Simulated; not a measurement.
Program: an electronic-structure code.

The input (input.yaml):

```yaml
crystal:
  periodic: [false, false, false]
  atoms:
    - { symbol: Sn, position_ang: [-0.216138, -0.214785, 0.08911] }
    - { symbol: O, position_ang: [-0.278354, -0.388871, 2.045643] }
    - { symbol: H, position_ang: [-0.457601, 0.463198, 2.463123] }
    - { symbol: O, position_ang: [1.551784, 0.147283, -0.688624] }
    - { symbol: H, position_ang: [2.009658, -0.673372, -0.910467] }
    - { symbol: O, position_ang: [-1.349828, 1.328341, -0.353816] }
    - { symbol: H, position_ang: [-1.068852, 1.745073, -1.178077] }
    - { symbol: O, position_ang: [-0.790916, -1.944658, -0.645948] }
    - { symbol: H, position_ang: [-1.401553, -2.392109, -0.046643] }
basis:
  gaussian: { orbitals: def2-SVP }
hamiltonian:
  xc: pbe0
  dispersion: d4
md:
  timestep: 0.25
  n_steps: 25
  ensemble: nve
  temperature: 300.0
  initial_velocities: maxwell_boltzmann
  seed: 715066
  temperature_schedule: [{ n_steps: 10, end_temperature: 100.0 }]
```

Command:

```bash
$ dft run input.yaml --threads 4 --pin off --max-ram 5120MiB --backend cpu --events-out ev --progress --plain --runs-dir out
```

Does this input run?

The input was rejected before any iteration.

```
Error: invalid value for `md.temperature_schedule`: only applies to ensemble: nvt_langevin, nvt_nose_hoover or npt_langevin, whose set-point it moves — drop it or switch ensemble
```

Cost: the PBE0-D4/def2-SVP dynamics run behind this (9 atoms in its input) lasted 0.03 s of wall time on 4 threads of Arm Neoverse V1. The host was shared, so the time is rough. The program was a development build.
